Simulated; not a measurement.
Consider the formal exchange of groups at a C–C bond: `C/C=C/S` + `FC#[C][GeH3]` → `[CH3][GeH2][C]#CF` + `C=CS`.

Calculated with an electronic-structure code (gas phase, PBE0-D4/def2-TZVP geometries, no zero-point term in ΔE). CCSD(T)/CBS is the MP2 limit (def2-TZVPP, def2-QZVPP) plus CCSD(T) − MP2 in def2-TZVPP, frozen cores. This one scheme is used for every species. DFT in def2-TZVPP. HSE06 is defined as in plane-wave codes. For Ge outer-core shells are correlated without core-valence functions, which leaves a few kJ/mol of doubt a bond. Scalar relativity is left out up to krypton. One conformer a species, not always the lowest.

```json
{"level": "HSE06-D4", "ΔE (kcal/mol)": "-4.9"}
{"level": "BLYP", "ΔE (kcal/mol)": "-5.2"}
{"level": "r2SCAN", "ΔE (kcal/mol)": "-5.3"}
{"level": "BHLYP", "ΔE (kcal/mol)": "-5.1"}
{"level": "CAM-B3LYP", "ΔE (kcal/mol)": "-4.8"}
{"level": "CCSD/def2-TZVPP", "ΔE (kcal/mol)": "-6.2"}
{"level": "SCS-MP2/def2-QZVPP", "ΔE (kcal/mol)": "-6.0"}
{"level": "CCSD/CBS(def2)", "ΔE (kcal/mol)": "-6.1"}
```

Question: What does CCSD(T)/CBS give? (Best estimate.)

Answer: the program gave: -6.1 kcal/mol. The listed levels differ from it by 1.2, 0.9, 0.8, 1.0, 1.3, -0.1, 0.1, 0.0 kcal/mol.

Largest T1 diagnostic among the species: 0.013.

Leaving LDA and LC-ωPBE aside and taking each functional with its dispersion term where it has one, the values, not all of them listed here, spread over 1.5 kcal/mol, from ωB97M-V to B97M-V. LDA lies +1.8 kcal/mol from PBE without D4. At CCSD(T), def2-SVP lies +3.8 kcal/mol from the extrapolated value and def2-TZVPP −0.0 kcal/mol. In def2-TZVPP, CCSD(T) changes the Hartree–Fock value by −1.0 kcal/mol (the triples alone add −0.0 kcal/mol) and MP2 changes it by −1.3 kcal/mol.

CCSD(T)/CBS has its own doubt, a few kJ/mol and more with outer-core shells, so smaller differences from it don't rank the levels.

Wall times of runs on species here (7 to 10 atoms): LC-wPBE/def2-TZVPP single point (4 runs), 0.7 to 2.7 s each on 2 to 4 threads; CCSD(T)/def2-SVP single point (4 runs), 0.5 to 4 s each on 2 to 4 threads; wB97M-V/def2-TZVPP single point (4 runs), 2.1 to 12 s each on 2 to 4 threads; PBE0-D4/def2-TZVP relaxation (4 runs), 4.5 to 19 s each on 2 to 4 threads; CCSD(T)/def2-TZVPP single point (4 runs), 6 to 97 s each on 2 to 4 threads; CCSD(T)/def2-QZVPP single point, 5.6 min on 4 threads. They ran on various Arm Neoverse and Intel Xeon processors. The hosts were shared with other jobs. The program was a development build.
